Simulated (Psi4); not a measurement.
As, charge +1, triplet.

Input for Psi4:
```
memory 2 GB

molecule mol {
1 3
  As    0.000000    0.000000    0.000000
}

set basis cc-pvtz
set reference uks

energy('b3lyp')
print_variables()
```

Q: What does this run give for the <S^2>, total energy?

A: 
```
Property                Value
------------  ---------------
<S^2>                   2.002
total energy  -2235.529130 Ha
```

These values belong to the state on which the SCF converged, which isn't shown to be the lowest.
